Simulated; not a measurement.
`C#C[SiH2]F` + `NCS` → `C#CSCN` + `F[SiH3]`  (substitution at a C–Si bond)

Program: an electronic-structure code. Geometries: PBE0-D4/def2-TZVP. ΔE: electronic, gas phase. CCSD(T)/CBS adds triple-zeta CCSD(T) − MP2 to the extrapolated MP2 energy (def2 sets, frozen cores). This one scheme is used for every species. Functionals use def2-TZVPP. Each species was taken in one conformer, which may not be the lowest.

`C#C[SiH2]F`:

Cartesian coordinates in Å:
```
C -0.774 -0.754 -1.641
C -0.299 -0.294 -0.633
Si 0.413 0.441 0.868
F 0.758 -0.720 1.907
H -1.194 -1.164 -2.531
H 1.668 1.147 0.532
H -0.572 1.346 1.498
```

`NCS`:

```xyz
8

N     1.112   -0.216   -0.116
C    -0.312   -0.176   -0.356
S    -1.282   -0.536    1.129
H     1.620   -0.083   -0.983
H     1.391    0.517    0.523
H    -0.571   -0.974   -1.056
H    -0.696    0.761   -0.776
H    -1.263    0.708    1.635
```

`C#CSCN`:

Cartesian coordinates in Å:
```
C 0.097 -2.446 -0.168
C 0.732 -1.421 -0.120
S 1.608 0.000 -0.025
C 0.220 1.207 -0.347
N -0.876 1.182 0.548
H -0.446 -3.359 -0.225
H 0.730 2.172 -0.317
H -0.116 1.016 -1.365
H -1.356 0.291 0.517
H -0.592 1.358 1.503
```

`F[SiH3]`:

Cartesian coordinates in Å:
```
F -0.979 1.087 0.541
Si 0.025 -0.028 -0.014
H 0.441 0.359 -1.383
H -0.686 -1.328 -0.034
H 1.199 -0.090 0.889
```

```tsv
level	ΔE (kcal/mol)
PBE-D4	7.0
CCSD(T)/def2-SVP	10.3
```

What does CCSD(T)/CBS give? (Best estimate.)

The program gave: +12.4 kcal/mol. The listed levels differ from it by -5.4, -2.1 kcal/mol.

Largest T1 diagnostic among the species: 0.013.

From BLYP to BHLYP (50 % exact exchange), in def2-TZVPP and without D4, ΔE moves by +3.0 kcal/mol. Leaving LDA and LC-ωPBE aside and taking each functional with its dispersion term where it has one, the values, not all of them listed here, spread over 4.7 kcal/mol, from revPBE-D4 to ωB97M-V. LDA lies −1.8 kcal/mol from PBE without D4.

CCSD(T)/CBS has its own doubt, a few kJ/mol and more with outer-core shells, so smaller differences from it don't rank the levels.

Wall-clock times of runs on species here (5 to 10 atoms): revPBE-D4/def2-TZVPP single point (4 runs), 0.5 to 2.6 s each; PBE-D4/def2-TZVPP single point (4 runs), 0.65 to 3 s each; LC-wPBE/def2-TZVPP single point (3 runs), 1.6 to 3.2 s each; B97M-V/def2-TZVPP single point (4 runs), 2.8 to 7.5 s each; PBE0-D4/def2-TZVP relaxation (4 runs), 2.8 to 34 s each; PBE0-D4/def2-TZVP vibrational analysis (4 runs), 7.5 s to 4.4 min each. They ran on 2 to 4 threads of Arm Neoverse V2 (where recorded). Some hosts were shared, and the program was a development build.
